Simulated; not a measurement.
Reactions of CH6AlFOSi, SMILES `C[SiH](F)[O][AlH2]`.

Gas-phase electronic energies from the program, PBE0-D4/def2-TZVP geometries. CBS: MP2 limit from def2 TZ/QZ plus the TZ coupled-cluster correction, frozen cores. This one scheme is used for every species. DFT in def2-TZVPP. B3LYP here is the variant with VWN-RPA as its local correlation; programs differ in this. For Ga, Ge, Se outer-core shells are correlated without core-valence functions, which leaves a few kJ/mol of doubt a bond. Scalar relativity is left out up to krypton. One conformer a species, not always the lowest.

```csv
reaction,B3LYP-D4 (eV),PBE-D4 (eV),CCSD(T)/CBS(def2) (eV)
`C[SiH](F)[O][AlH2]` + `O[Si]1([SeH])CN1` → `C[SiH](F)[SeH]` + `O[Si]1([O][AlH2])CN1`,0.08,0.07,0.05
`C[SiH](F)[O][AlH2]` + `CCF` → `F[CH2][AlH2]` + `CO[SiH](C)F`,2.64,2.52,2.73
`C[SiH](F)[O][AlH2]` + CH₃NH₂ → `C[SiH](F)CN` + `[OH][AlH2]`,1.51,1.34,1.50
`C[SiH](F)[O][AlH2]` + HCl → `[AlH2][Cl]` + `C[SiH](O)F`,0.02,-0.08,-0.02
`C[SiH](F)[O][AlH2]` + CH₃OH → `CO[SiH](C)F` + `[OH][AlH2]`,0.21,0.17,0.22
`C[SiH](F)[O][AlH2]` + `OC[SiH2][SiH3]` → `[AlH2][O]C[SiH2][SiH3]` + `C[SiH](O)F`,0.24,0.21,0.27
`C[SiH](F)[O][AlH2]` + `N=CS` → `[AlH2]/[N]=C\S` + `C[SiH](O)F`,0.72,0.63,0.78
`C[SiH](F)[O][AlH2]` + `C[S][Ge][Cl]` → `C[Si](F)(Cl)[O][AlH2]` + `C[S][GeH]`,0.13,0.12,0.04
`C[SiH](F)[O][AlH2]` + `C=C[SiH2]N` → `C[SiH](F)[SiH2]N` + `C=C[O][AlH2]`,2.19,1.92,2.35
`C[SiH](F)[O][AlH2]` + `[PH2][GaH2]` → `C[SiH](F)P` + `[AlH2][O][GaH2]`,0.91,0.81,0.92
```

Largest T1 diagnostic: 0.015, for `[AlH2]/[N]=C\S`.

Wall times of runs on species here (2 to 14 atoms): PBE-D4/def2-TZVPP single point (27 runs), 0.25 to 6 s each; B3LYP-D4/def2-TZVPP single point (27 runs), 0.25 to 11 s each; PBE0-D4/def2-TZVP relaxation (27 runs), 0.65 s to 4.5 min each; CCSD(T)/def2-TZVPP single point (27 runs), 0.25 s to 17 min each. They ran on 2 to 4 threads of various AMD EPYC, Arm Neoverse and Intel Xeon processors (where recorded). Some hosts were shared, and the program was a development build.
